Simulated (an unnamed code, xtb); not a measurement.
**C3H8BCl: which of two structures lies lower**

Structure X: a singlet given by its coordinates. Structure Y: `B[C@@H](Cl)CC`, a singlet. Both are isolated molecules in the gas phase, relaxed with B3LYP-D3(BJ)/def2-SVP; the shapes shown needn't be the lowest conformers.

X (Å):

| atom | x (Å) | y (Å) | z (Å) |
| --- | --- | --- | --- |
| C | 0.5051 | 0.7772 | 0.1032 |
| C | 1.9436 | 1.2350 | 0.1464 |
| C | 0.2550 | -0.5623 | 0.7540 |
| B | -0.4539 | 1.2971 | -1.0239 |
| Cl | -0.5845 | 2.1086 | 1.0131 |
| H | -1.4802 | 0.7046 | -1.2418 |
| H | -0.0847 | 2.1900 | -1.7439 |
| H | 2.3684 | 1.1802 | 1.1614 |
| H | 2.0589 | 2.2556 | -0.2415 |
| H | 2.5301 | 0.5583 | -0.4996 |
| H | 0.7543 | -1.3319 | 0.1394 |
| H | 0.6787 | -0.6183 | 1.7694 |
| H | -0.8154 | -0.8038 | 0.7928 |

Close contacts (Å): C1–C2 1.51, C1–C3 1.51, C1–B4 1.57, C1–Cl5 1.95, B4–Cl5 2.20, C2–H8 1.10, C2–H9 1.10, C2–H10 1.10, C3–H11 1.10, C3–H12 1.10, C3–H13 1.10, B4–H6 1.20, B4–H7 1.20.

Y (Å):

```xyz
13

C     0.1377    1.4554    0.5930
C     0.8423    0.1071    0.7826
C     0.8112   -0.7782   -0.4615
B     0.7484    2.4221   -0.4715
Cl   -1.6664    1.2123    0.4015
H     1.9535    2.4926   -0.5314
H     0.0729    3.1382   -1.1617
H     0.2430    2.0395    1.5322
H     1.8872    0.3253    1.0650
H     0.3862   -0.4225    1.6348
H     1.3220   -0.2917   -1.3104
H     1.3119   -1.7412   -0.2782
H    -0.2263   -0.9834   -0.7653
```

Task: Estimate E(Y) − E(X) at the level CCSD(T)/def2-SVP + ΔMP2/def2-TZVPP.

Result: Calculated at CCSD(T)/def2-SVP + ΔMP2/def2-TZVPP: E(Y) − E(X) = +36.6 kJ/mol, so structure X lies lower.

The same difference at several levels:

| level | geometry | E(Y) − E(X) (kJ/mol) | departure from the last row (kJ/mol) | job, with rough time for the two |
| --- | --- | --- | --- | --- |
| GFN2-xTB | GFN2-xTB | +45.9 | +9.3 | optimisation |
| HF/STO-3G | GFN2-xTB | −6.7 | −43.4 | single point, 0.34 s |
| r2SCAN-D4/def2-SVP | GFN2-xTB | +32.9 | −3.7 | single point, 2.9 s |
| B3LYP-D3(BJ)/def2-SVP | B3LYP-D3(BJ)/def2-SVP | +34.0 | −2.6 | optimisation, 33 s |
| HF/def2-SVP | B3LYP-D3(BJ)/def2-SVP | +13.7 | −22.9 | part of the CCSD(T) run |
| MP2/def2-SVP | B3LYP-D3(BJ)/def2-SVP | +34.8 | −1.8 | part of the CCSD(T) run |
| CCSD(T)/def2-SVP | B3LYP-D3(BJ)/def2-SVP | +34.9 | −1.8 | single point |
| CCSD(T)/def2-SVP + ΔMP2/def2-TZVPP | B3LYP-D3(BJ)/def2-SVP | +36.6 |  | single point, 29 s |

HF/STO-3G puts the two in the other order. The largest departure from CCSD(T)/def2-SVP + ΔMP2/def2-TZVPP is that of HF/STO-3G, 43.4 kJ/mol. The last row adds to CCSD(T) the change of the MP2 difference between the two basis sets, here +1.8 kJ/mol.

With thermal terms from frequencies at re-optimised GFN2-xTB minima (ideal gas, soft modes damped towards free rotors, one conformer each, 298.15 K, 1 atm): the zero-point term adds −3.2 kJ/mol; ΔH is +34.5 and ΔG +30.5 kJ/mol.

The correlated steps freeze 9 core orbitals. Mirror images aren't counted in ΔG. Programs: unnamed code, xtb 6.7.1; the last row on 2 threads of Intel(R) Xeon(R) 6975P-C (Granite Rapids) on a shared host.
